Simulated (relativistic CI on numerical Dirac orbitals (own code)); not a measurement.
# Electric-dipole transitions in Og CXI

Method of calculation: Dirac-Coulomb-Breit CI, KLI orbitals optimised for each configuration, a model potential for QED, unscaled Slater integrals (own radial code, finite nucleus).

Configuration list (outside the closed core 1s2): 2s²2p⁴, 2s2p⁵, 2p⁶, 2s²2p³3s, 2s²2p³3p, 2s²2p³3d, 2p⁵3s, 2s2p⁴3s, 2s²2p³4s, 2p⁵3p, 2s²2p²3s², 2s²2p³4p, 2p⁵3d, 2s²2p³4d, 2s2p⁴3p, 2s²2p³4f. Levels of other configurations are missing.

| λ vac (Å) | Lower | Upper | A (s⁻¹) | E lower (eV) | E upper (eV) |
| --- | --- | --- | --- | --- | --- |
| 0.3086 | 2s²2p⁴ ³P2 [1] | 2s²2p³3d ³P°1 [92] | 1.49e+16 | 0.0 | 40180.5 |
| 0.3086 | 2s²2p⁴ ³P2 [1] | 2s²2p³3d ³D°2 [91] | 1.45e+16 | 0.0 | 40173.1 |
| 0.3087 | 2s²2p⁴ ³P2 [1] | 2s²2p³3d ³F°3 [90] | 1.39e+16 | 0.0 | 40164.3 |
| 0.3436 | 2s²2p⁴ ³P2 [1] | 2s2p⁴3p ³D°3 [65] | 5.28e+15 | 0.0 | 36084.2 |
| 0.3637 | 2s²2p⁴ ³P2 [1] | 2s²2p³4d ³D°3 [41] | 5.49e+15 | 0.0 | 34089.3 |
| 0.4776 | 2s²2p⁴ ³P1 [3] | 2s²2p³3d ³P°2 [117] | 5.44e+15 | 15115.8 | 41077.7 |
| 0.4777 | 2s²2p⁴ ¹D2 [4] | 2s²2p³3d ³F°3 [116] | 6.04e+15 | 15121.1 | 41077.4 |
| 0.4792 | 2s²2p⁴ ³P1 [3] | 2s²2p³3d ³S°1 [114] | 1.12e+16 | 15115.8 | 40991.2 |
| 0.4792 | 2s²2p⁴ ¹D2 [4] | 2s²2p³3d ¹D°2 [115] | 1.32e+16 | 15121.1 | 40993.2 |
| 0.4793 | 2s²2p⁴ ³P1 [3] | 2s²2p³3d ³D°2 [112] | 1.27e+16 | 15115.8 | 40986.2 |
| 0.4793 | 2s²2p⁴ ¹D2 [4] | 2s²2p³3d ¹F°3 [113] | 1.33e+16 | 15121.1 | 40990.4 |
| 0.4801 | 2s²2p⁴ ³P2 [1] | 2s²2p³3d ³D°3 [21] | 1.62e+16 | 0.0 | 25824.2 |
| 0.4805 | 2s²2p⁴ ³P2 [1] | 2s²2p³3d ³D°2 [20] | 7.16e+15 | 0.0 | 25802.6 |
| 0.4820 | 2s²2p⁴ ¹S0 [2] | 2s²2p³3d ¹P°1 [22] | 1.00e+16 | 130.1 | 25855.2 |
| 0.7770 | 2s²2p⁴ ³P2 [1] | 2s2p⁵ ¹P°1 [6] | 3.20e+15 | 0.0 | 15957.3 |
| 0.7774 | 2s²2p³3s ³P°2 [7] | 2s2p⁴3s ³P2 [69] | 2.92e+15 | 20215.4 | 36163.9 |
| 0.7790 | 2s²2p³3p ³D3 [11] | 2s2p⁴3p ³D°3 [101] | 2.94e+15 | 24792.9 | 40707.8 |
| 0.7797 | 2s²2p³3p ³D2 [9] | 2s2p⁴3p ³D°2 [73] | 3.34e+15 | 20419.1 | 36320.5 |
| 0.7860 | 2s²2p⁴ ³P2 [1] | 2s2p⁵ ³P°2 [5] | 1.84e+15 | 0.0 | 15774.6 |
| 1.3360 | 2s²2p³3p ³D3 [11] | 2s²2p³4d ³F°4 [39] | 1.03e+15 | 24792.9 | 34073.2 |
| 1.3615 | 2s²2p³3d ³D°2 [15] | 2s²2p³4f ³F3 [43] | 1.72e+15 | 25001.5 | 34107.9 |
| 1.3625 | 2s²2p³3d ³F°3 [16] | 2s²2p³4f ³G4 [44] | 2.13e+15 | 25010.7 | 34110.6 |
| 1.4618 | 2s²2p³3d ³F°4 [19] | 2s²2p³4f ³G5 [48] | 2.10e+15 | 25780.1 | 34261.6 |
| 1.4655 | 2s²2p³3d ³D°2 [20] | 2s²2p³4f ³F3 [49] | 1.71e+15 | 25802.6 | 34262.8 |
| 1.4696 | 2s²2p³3d ³D°3 [21] | 2s²2p³4f ³F4 [47] | 1.87e+15 | 25824.2 | 34260.9 |
| 1.4734 | 2s²2p³3d ¹P°1 [22] | 2s²2p³4f ¹D2 [50] | 1.66e+15 | 25855.2 | 34270.1 |
| 2.7002 | 2s²2p³3p ³D2 [9] | 2s²2p³3d ³F°3 [16] | 2.23e+14 | 20419.1 | 25010.7 |
| 2.7086 | 2s²2p³3s ³P°2 [7] | 2s²2p³3p ³D3 [11] | 2.91e+14 | 20215.4 | 24792.9 |
| 6.6515 | 2s²2p³4p ³D2 [29] | 2s²2p³4d ³F°3 [36] | 6.27e+13 | 31876.6 | 33740.6 |
| 6.6573 | 2s²2p³4s ³P°2 [26] | 2s²2p³4p ³D3 [31] | 6.78e+13 | 31796.8 | 33659.2 |

Terms are leading LS components. Brackets give the number of a level in order of energy, since labels repeat. The list gives strong lines, with weight on those to low levels, without lines whose two gauges differ by over a factor of 2.5, among the lowest 185 of 291 levels, so that lines to higher ones, which can be the strongest, are missing. Levels whose partners in the same complex of configurations lie outside the list can be far off, and so can their lines. Rates are taken at the computed energies, electric ones in the length gauge.

At this charge energies of transitions that change n are usually good to better than 1 %, and those within a shell (Δn = 0) to a few per cent.

LS names give the leading component of a level, which can be under half, so a name can repeat, a term be missing and a line seem to break the LS rules.

Run time: the run behind this needed 1.1 s of wall time on one thread (processor not recorded).
